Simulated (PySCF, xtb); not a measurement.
# Two isomers of C2H4BCl

Structure X: `B/C=C/Cl`, a singlet. Structure Y: `BC(=C)Cl`, a singlet. Both are isolated molecules in the gas phase, relaxed with PBE0-D3(BJ)/def2-SVP; the shapes shown needn't be the lowest conformers.

X (Å):

```xyz
8

C    -0.5507    0.8134    1.7225
C     0.3093   -0.2096    1.5605
B    -1.9447    0.7054    1.0899
Cl    1.9015   -0.2563    2.1944
H    -2.7561    1.5938    1.1998
H    -2.2342   -0.2924    0.4680
H    -0.2156    1.6816    2.2999
H     0.0498   -1.1116    0.9973
```

Y (Å):

```xyz
8

C    -0.2111    0.3732    1.4283
C    -0.6179   -0.4820    2.3845
B    -1.2119    1.2065    0.5964
Cl    1.4995    0.5511    1.1203
H    -0.8424    1.9790   -0.2511
H    -2.3890    1.0588    0.8256
H    -1.6881   -0.5936    2.5762
H     0.0794   -1.0751    2.9839
```

Energies in hartree; the thermal terms are from GFN2-xTB frequencies at re-optimised GFN2-xTB minima (ideal gas, soft modes damped towards free rotors, one conformer each, 298.15 K, 1 atm) and include the zero-point energy:

```
                              X           Y
E, CCSD(T)/def2-SVP  −562.530203  −562.526974
    E, MP2/def2-SVP  −562.468069  −562.463711
  E, MP2/def2-TZVPP  −562.870923  −562.866861
  zero-point energy     0.052259     0.051919
       H(298 K) − E     0.058445     0.058051
       G(298 K) − E     0.024376     0.023928
```

**Question.** Correct the CCSD(T) difference for the basis set by the MP2 change, then work out ΔE, ΔE₀, ΔH and ΔG for X → Y in kJ/mol (1 Eh = 2625.50 kJ/mol) and the equilibrium ratio [Y]/[X].

**Answer.** 1. Differences Y − X: CCSD(T) +0.003229, MP2 in the small set +0.004358, MP2 in the large set +0.004062 Eh.
2. ΔE = +0.003229 + (+0.004062 − (+0.004358)) = +0.002933 Eh = +7.70 kJ/mol.
3. ΔE₀ = ΔE + ΔZPE = +0.002933 + (−0.000340) Eh = +6.81 kJ/mol.
4. ΔH = ΔE + (−0.000394) Eh = +6.67 kJ/mol.
5. ΔG = ΔE + (−0.000448) Eh = +6.52 kJ/mol, so ΔS = (ΔH − ΔG)/T = +0.5 J/(mol K).
6. kT = 0.9442 mEh, so K = [Y]/[X] = exp(−ΔG/kT) = exp(−2.63) ≈ 0.072.

Structure X is favoured at this temperature. An error of 4 kJ/mol in ΔG would change K by a factor of 5. Mirror images and further conformers aren't counted.

As drawn, both hold the same kinds of bond in the same numbers.

Other levels gave ΔE = +7.7 (GFN2-xTB); −1.9 (HF/STO-3G, GFN2-xTB geometries); +14.2 (r2SCAN-D4/def2-SVP, GFN2-xTB geometries); +13.2 (PBE0-D3(BJ)/def2-SVP); +6.3 (HF/def2-SVP); +11.4 (MP2/def2-SVP); +8.5 (CCSD(T)/def2-SVP) kJ/mol. The correlated steps freeze 8 core orbitals. Programs: PySCF 2.14.0, xtb 6.7.1.

Wall time of the runs with 8 atoms in the input: PySCF (10 runs), 1.2 to 47 s each. They ran on 2 threads of Intel Xeon Platinum 8259CL (Skylake/Cascade Lake). The hosts were shared, so the times are rough.
